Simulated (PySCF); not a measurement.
PySCF input (MN15/def2-TZVPD) for the GeO⁺ cation at a fixed bond length. The run converges to a doublet with its hole in a σ orbital (²Σ⁺). The competing ²Π state, with the hole in a π orbital, isn't compared here, so this needn't be the lowest state at this geometry.

```python
from pyscf import gto, scf, dft

mol = gto.M(
    atom='''
    Ge   -0.00000000   -0.00000000   -0.35685678
    O     0.00000000    0.00000000    1.42742714
    ''',
    basis='def2-tzvpd',
    charge=1,
    spin=1,
    symmetry='C2v',
    verbose=4,
)

mf = dft.UKS(mol, xc='mn15').density_fit(auxbasis='def2-universal-jkfit')
mf.grids.level = 4
mf.conv_tol = 1e-9
mf.max_cycle = 100
mf.max_memory = 1500
mf.kernel()
if not mf.converged:
    mf = mf.newton()
    mf.kernel(mf.make_rdm1())
mf.analyze()
```

End of the output:

```
Extra cycle  E= -2152.08169760337  delta_E= 3e-11  |g|= 1.36e-05  |ddm|= 1.26e-05
converged SCF energy = -2152.08169760337  <S^2> = 0.7694627  2S+1 = 2.0193689
**** SCF Summaries ****
Total Energy =                       -2152.081697603366592
Nuclear Repulsion Energy =              75.923660173723931
One-electron Energy =                -3134.590773502258344
Two-electron Energy =                  906.585415725167991
Two-electron Coulomb Energy =          993.965185586681059
DFT Exchange-Correlation Energy =      -87.379769861513068
HOMO-LUMO gap [eV] =                     4.830561615290671
Wave-function symmetry = A1
alpha occupancy for each irrep:     A1   A2   B1   B2
                                    11    1    4    4
beta  occupancy for each irrep:     A1   A2   B1   B2
                                    10    1    4    4
**** MO energy ****
alpha MO #1 (A1 #1), energy= -396.587503798644 occ= 1
alpha MO #2 (A1 #2), energy= -49.1082399662936 occ= 1
alpha MO #3 (B1 #1), energy= -44.3744607144689 occ= 1
alpha MO #4 (B2 #1), energy= -44.3744607144689 occ= 1
alpha MO #5 (A1 #3), energy= -44.3725895570242 occ= 1
alpha MO #6 (A1 #4), energy= -19.1524390556027 occ= 1
alpha MO #7 (A1 #5), energy= -6.31582226579528 occ= 1
alpha MO #8 (B1 #2), energy= -4.71202952123807 occ= 1
alpha MO #9 (B2 #2), energy= -4.71202952123808 occ= 1
alpha MO #10 (A1 #6), energy= -4.7072398463302 occ= 1
alpha MO #11 (A1 #7), energy= -1.66073506936377 occ= 1
alpha MO #12 (A2 #1), energy= -1.66021380394986 occ= 1
alpha MO #13 (A1 #8), energy= -1.66021366933549 occ= 1
alpha MO #14 (B1 #3), energy= -1.65680552882753 occ= 1
alpha MO #15 (B2 #3), energy= -1.65680552882753 occ= 1
alpha MO #16 (A1 #9), energy= -1.26754160338696 occ= 1
alpha MO #17 (A1 #10), energy= -0.829405496235189 occ= 1
alpha MO #18 (A1 #11), energy= -0.680065199909052 occ= 1
alpha MO #19 (B1 #4), energy= -0.663097398913025 occ= 1
alpha MO #20 (B2 #4), energy= -0.663097398913027 occ= 1
alpha MO #21 (B1 #5), energy= -0.349044930394587 occ= 0
alpha MO #22 (B2 #5), energy= -0.349044930394589 occ= 0
alpha MO #23 (A1 #12), energy= -0.220645119108873 occ= 0
alpha MO #24 (A1 #13), energy= -0.102816129856919 occ= 0
alpha MO #25 (A2 #2), energy= -0.0523456083207265 occ= 0
alpha MO #26 (A1 #14), energy= -0.0523450806637818 occ= 0
alpha MO #27 (B1 #6), energy= -0.028551024537772 occ= 0
alpha MO #28 (B2 #6), energy= -0.0285510245377738 occ= 0
alpha MO #29 (B1 #7), energy= -0.0158778786798583 occ= 0
alpha MO #30 (B2 #7), energy= -0.0158778786798601 occ= 0
alpha MO #31 (A1 #15), energy= -0.0150912610372215 occ= 0
alpha MO #32 (A1 #16), energy= 0.00469703450476879 occ= 0
alpha MO #33 (A1 #17), energy= 0.0712368606019851 occ= 0
alpha MO #34 (A2 #3), energy= 0.14297122081389 occ= 0
alpha MO #35 (A1 #18), energy= 0.142972912986386 occ= 0
alpha MO #36 (B1 #8), energy= 0.145309970716189 occ= 0
alpha MO #37 (B2 #8), energy= 0.145309970716179 occ= 0
alpha MO #38 (A1 #19), energy= 0.183709594183331 occ= 0
alpha MO #39 (B1 #9), energy= 0.21990724798856 occ= 0
alpha MO #40 (B2 #9), energy= 0.219907247988538 occ= 0
alpha MO #41 (A1 #20), energy= 0.243412049768935 occ= 0
alpha MO #42 (A1 #21), energy= 0.254062477031224 occ= 0
alpha MO #43 (A2 #4), energy= 0.254062483515437 occ= 0
alpha MO #44 (A1 #22), energy= 0.304061313823908 occ= 0
alpha MO #45 (B1 #10), energy= 0.362119169850725 occ= 0
alpha MO #46 (B2 #10), energy= 0.36211916985072 occ= 0
alpha MO #47 (A1 #23), energy= 0.459424091263045 occ= 0
alpha MO #48 (B1 #11), energy= 0.496833481937465 occ= 0
alpha MO #49 (B2 #11), energy= 0.496833481937456 occ= 0
alpha MO #50 (A1 #24), energy= 0.608476915176645 occ= 0
alpha MO #51 (B1 #12), energy= 0.762395148003808 occ= 0
alpha MO #52 (B2 #12), energy= 0.762395148003812 occ= 0
alpha MO #53 (B1 #13), energy= 0.768705906680026 occ= 0
alpha MO #54 (B2 #13), energy= 0.768705906680001 occ= 0
alpha MO #55 (A2 #5), energy= 0.789792208974196 occ= 0
alpha MO #56 (A1 #25), energy= 0.789792360108321 occ= 0
alpha MO #57 (A1 #26), energy= 0.810246777568723 occ= 0
alpha MO #58 (A1 #27), energy= 0.826060762080265 occ= 0
alpha MO #59 (A2 #6), energy= 0.826061036241073 occ= 0
alpha MO #60 (A1 #28), energy= 0.833289778277747 occ= 0
alpha MO #61 (B1 #14), energy= 0.981459503373275 occ= 0
alpha MO #62 (B2 #14), energy= 0.981459503373268 occ= 0
alpha MO #63 (A1 #29), energy= 1.1312831105834 occ= 0
alpha MO #64 (A2 #7), energy= 1.50387657866118 occ= 0
alpha MO #65 (A1 #30), energy= 1.50387807447929 occ= 0
alpha MO #66 (B1 #15), energy= 1.67594836952907 occ= 0
alpha MO #67 (B2 #15), energy= 1.67594836952908 occ= 0
alpha MO #68 (A1 #31), energy= 1.83493828383646 occ= 0
alpha MO #69 (B1 #16), energy= 2.3497085547464 occ= 0
alpha MO #70 (B2 #16), energy= 2.34970855474638 occ= 0
alpha MO #71 (A1 #32), energy= 2.3587136499262 occ= 0
alpha MO #72 (A2 #8), energy= 2.37524331895655 occ= 0
alpha MO #73 (A1 #33), energy= 2.37524609378798 occ= 0
alpha MO #74 (B1 #17), energy= 2.48594646191041 occ= 0
alpha MO #75 (B2 #17), energy= 2.4859464619104 occ= 0
alpha MO #76 (A1 #34), energy= 2.67117591970481 occ= 0
alpha MO #77 (A1 #35), energy= 3.01719819153364 occ= 0
alpha MO #78 (B1 #18), energy= 3.33230671417669 occ= 0
alpha MO #79 (B2 #18), energy= 3.33230671417668 occ= 0
alpha MO #80 (A1 #36), energy= 3.86018017384939 occ= 0
alpha MO #81 (A1 #37), energy= 4.72960675378215 occ= 0
alpha MO #82 (A2 #9), energy= 4.76564034212705 occ= 0
alpha MO #83 (A1 #38), energy= 4.76565334776302 occ= 0
alpha MO #84 (B1 #19), energy= 4.80218335677579 occ= 0
alpha MO #85 (B2 #19), energy= 4.80218335677576 occ= 0
alpha MO #86 (B1 #20), energy= 4.86887135294855 occ= 0
alpha MO #87 (B2 #20), energy= 4.86887135294855 occ= 0
alpha MO #88 (A1 #39), energy= 5.26172378788016 occ= 0
alpha MO #89 (A1 #40), energy= 5.96782452261198 occ= 0
alpha MO #90 (A2 #10), energy= 5.96787508682159 occ= 0
alpha MO #91 (B1 #21), energy= 6.02596488631263 occ= 0
alpha MO #92 (B2 #21), energy= 6.02596488631263 occ= 0
alpha MO #93 (A1 #41), energy= 6.41943459406893 occ= 0
alpha MO #94 (A1 #42), energy= 41.3615642488097 occ= 0
beta  MO #1 (A1 #1), energy= -396.587275387358 occ= 1
beta  MO #2 (A1 #2), energy= -49.1073799208449 occ= 1
beta  MO #3 (B1 #1), energy= -44.3741069140236 occ= 1
beta  MO #4 (B2 #1), energy= -44.3741069140236 occ= 1
beta  MO #5 (A1 #3), energy= -44.3724309993766 occ= 1
beta  MO #6 (A1 #4), energy= -19.1392840389383 occ= 1
beta  MO #7 (A1 #5), energy= -6.31581439413321 occ= 1
beta  MO #8 (B1 #2), energy= -4.71218718756527 occ= 1
[...]
```
